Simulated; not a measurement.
Results of a calculation; reference values are marked as such.
Dispersion coefficients C6 (hartree bohr^6) between ground-configuration atoms and ions, from the Casimir-Polder integral (3/pi) of alpha_A(iw) alpha_B(iw). Level of theory: non-relativistic Kohn-Sham, LB94 model potential, spin-polarised, spherical densities, point nucleus; open shells are filled with parallel spins first (a radial shooting solver on a logarithmic mesh with Libxc functionals). Response by self-consistent Sternheimer equations with the Hartree and adiabatic LDA kernel.

C6        Li      Li+      Li2+
Li      1189
Li+    3.223  0.08167
Li2+  0.9679  0.02787  0.009691

Static polarisabilities (bohr^3): Li ([He] 2s1) 150.0, Li+ ([He]) 0.1985, Li2+ (1s1) 0.05891. The combination rule 2 Ca Cb / ((alpha_b/alpha_a) Ca + (alpha_a/alpha_b) Cb) gives 3.069 for Li+-Li, against 3.223 from the integral.

Time and hardware: 3 timed runs behind this took 0.09 to 0.22 s of wall time each, on one thread (processor not recorded).
